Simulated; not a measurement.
Reaction (formal exchange of groups at the Si–O bond): `CC(=O)O[Si](F)(Cl)Cl` + `COC[SiH2]O` → `O[SiH2][Si](F)(Cl)Cl` + `COCOC(C)=O`

Gas-phase electronic energies from the program, PBE0-D4/def2-TZVP geometries. CCSD(T)/CBS is the MP2 limit (def2-TZVPP, def2-QZVPP) plus CCSD(T) − MP2 in def2-TZVPP, frozen cores. DFT in def2-TZVPP. B3LYP here is the variant with VWN-RPA as its local correlation; programs differ in this. One conformer a species, not always the lowest.

| level | ΔE (kJ/mol) | difference from CCSD(T)/CBS |
| --- | --- | --- |
| PBE-D4 | 106.9 | -25.4 |
| r2SCAN-D4 | 126.5 | -5.8 |
| PBE0-D4 | 115.4 | -16.9 |
| B3LYP-D4 | 123.9 | -8.4 |
| B2PLYP | 128.5 | -3.8 |
| PBE | 104.7 | -27.6 |
| r2SCAN | 126.0 | -6.3 |
| PBE0 | 113.6 | -18.7 |
| B3LYP | 120.2 | -12.1 |
| HF/def2-TZVPP | 133.3 | 1.0 |
| SCS-MP2/def2-TZVPP | 137.5 | 5.2 |
| HF/def2-QZVPP | 135.0 | 2.7 |
| MP2/def2-QZVPP | 141.3 | 9.0 |
| HF/CBS(def2) | 135.2 | 2.9 |
| MP2/CBS(def2) | 141.1 | 8.8 |
| CCSD/CBS(def2) | 134.3 | 2.0 |
| CCSD(T)/CBS | 132.3 | 0 |

Largest T1 diagnostic among the species: 0.014.

From PBE to PBE0 (25 % exact exchange), in def2-TZVPP and without D4, ΔE moves by +9.0 kJ/mol. The D4 term adds +3.6 kJ/mol with B3LYP and +1.7 kJ/mol with PBE0; it sums over pairs of atoms, weighted by their polarisabilities, and B3LYP, whose exchange is more repulsive, gets the larger term.

CCSD(T)/CBS has its own doubt, a few kJ/mol and more with outer-core shells, so smaller differences from it don't rank the levels.

Wall-clock times of runs on species here (9 to 15 atoms): PBE-D4/def2-TZVPP single point (4 runs), 2.5 to 7 s each on 2 to 4 threads, plus one NVIDIA H100 GPU for 2 of the runs; PBE0-D4/def2-TZVP vibrational analysis (3 runs), 2.7 to 3.4 min each on 2 to 4 threads, plus one NVIDIA H100 GPU for one of the runs. They ran on AMD EPYC 7R13 or Arm Neoverse V2 (where recorded). Some hosts and some GPUs were shared, so the times are rough. The program was a development build.
